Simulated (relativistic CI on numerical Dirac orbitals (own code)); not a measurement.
## One change at a time: Rg⁸⁵⁺

Base calculation: Dirac-Coulomb-Breit CI, orbitals from a KLI potential per configuration, model QED, unscaled Slater integrals.

Configurations in the expansion (outside the closed core [Ne]): 3s2 3p6 3d8, 3s2 3p5 3d9, 3s2 3p4 3d10, 3s 3p6 3d9, 3p6 3d10, 3s2 3p6 3d7 4s, 3s 3p5 3d10, 3s2 3p6 3d7 4p, 3s2 3p6 3d7 4d, 3s2 3p4 3d9 4s, 3s2 3p5 3d8 4s, 3s2 3p6 3d7 4f, 3s2 3p6 3d6 4s2, 3s2 3p4 3d9 4p, 3s2 3p5 3d8 4p, 3s2 3p6 3d6 4s 4p. Levels of other configurations are missing.

The lowest level and the first level of each name with at least 55 % of one term (blank where a level has no safe partner in the second run):

| Level | Base (eV) | Shift (eV) |
| --- | --- | --- |
| 3s2 3p6 3d8 3F_4 | 0.00 | 0.00 |
| 3s2 3p6 3d8 1S_0 | 53.63 | +0.01 |
| 3s2 3p6 3d8 3F_3 | 457.74 | -0.88 |
| 3s2 3p6 3d8 1G_4 | 480.07 | -0.88 |
| 3s2 3p6 3d8 3P_1 | 485.35 | -0.88 |
| 3s2 3p6 3d8 3F_2 | 927.61 | -1.77 |
| 3s2 3p6 3d8 3P_0 | 970.51 | -1.76 |
| 3s2 3p5 3d9 3F°_4 | 1090.32 | +4.73 |
| 3s2 3p5 3d9 3D°_3 | 1134.94 | +4.74 |
| 3s2 3p5 3d9 1P°_1 | 1154.63 | +4.75 |
| 3s2 3p5 3d9 3P°_0 | 1588.30 | +3.86 |
| 3s2 3p4 3d10 3P_2 | 2237.42 | +9.34 |
| 3s2 3p4 3d10 1S_0 | 2273.49 | +9.34 |
| 3s2 3p5 3d9 3F°_2 | 4171.91 | +4.93 |

At this charge energies of transitions that change n are usually good to better than 1 %, and those within a shell (Δn = 0) to a few per cent.

One thing was changed in a second run, which moved the levels as shown. Which?
A. QED terms removed
B. Breit term removed
C. P86 correlation estimate
D. configuration mixing switched off

A. QED terms removed. QED shifts follow the density of s (and p1/2) electrons at the nucleus, so configurations move by their count of such electrons; where none moves, the smaller shifts of p3/2 electrons and of j = l + 1/2 against j = l − 1/2 set the pattern.

LS names give the leading component of a level, which can be under half, so a name can repeat, a term be missing and a line seem to break the LS rules.

Cost: of two timed runs behind this, the shorter needed 1.1 s of wall time and the longer 1.7 s, on one thread (processor not recorded).
